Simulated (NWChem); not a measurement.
System: C2HCl2 cation

```xyz
5

Cl     0.2599    -2.0800     0.0000
C     -0.2427    -0.6026     0.0000
C     -0.6789     0.6214     0.0000
Cl     0.3247     1.9804     0.0000
H     -1.7783     0.7561     0.0000
```
Atoms are numbered in this order, from 1.

Computed with NWChem. The geometry was optimised at PBE0/def2-SVP. Level: PBE0/def2-SVP with COSMO at NWChem's default radii, gas-phase geometry; the question gives the dielectric constant. Reactions with the solvent are ignored.

Question: Predict the results for dielectric constant 7.6. Quantities: electrostatic solvation energy (kcal/mol).

Answer: 
```json
{
  "electrostatic solvation energy (kcal/mol)": "-54.3"
}
```
